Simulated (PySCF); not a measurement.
H₃BS₃, singlet, at a GFN2-xTB geometry.

Input for PySCF:
```python
from pyscf import gto, scf, cc

mol = gto.Mole()
mol.atom = '''
    B    -0.012897    0.011256   -0.007962
    S    -1.698888   -0.620320    0.047486
    H    -1.435948   -1.757099    0.682778
    S     0.236887    1.612180   -0.801948
    H     1.554837    1.712903   -0.640432
    S     1.312210   -0.981377    0.724672
    H     2.342249   -0.179811    0.474090
'''
mol.basis = 'def2-svp'
mol.charge = 0
mol.spin = 0
mol.verbose = 4
mol.max_memory = 1800
mol.build()

mf = scf.RHF(mol)
mf.kernel()

mycc = cc.CCSD(mf, frozen=16)
mycc.kernel()
print('E(CCSD) = %.10f' % mycc.e_tot)
```

**Question.** Predict the SCF-reference HOMO-LUMO gap from CCSD/def2-SVP run with PySCF.

**Answer.** 13.41 eV

**Question.** Estimate the MP2 correlation energy that CCSD/def2-SVP returns for this input.

**Answer.** -0.4805 Eh

**Question.** Give the SCF-reference Mulliken (on the basis functions themselves) charges in atom order at the level CCSD/def2-SVP.

**Answer.** B1 0.22, S2 -0.14, H3 0.08, S4 -0.14, H5 0.07, S6 -0.15, H7 0.07

**Question.** Give the number of basis functions at the level CCSD/def2-SVP.

**Answer.** 83

**Question.** What is the computed T1 diagnostic (CCSD/def2-SVP)?

**Answer.** 0.013
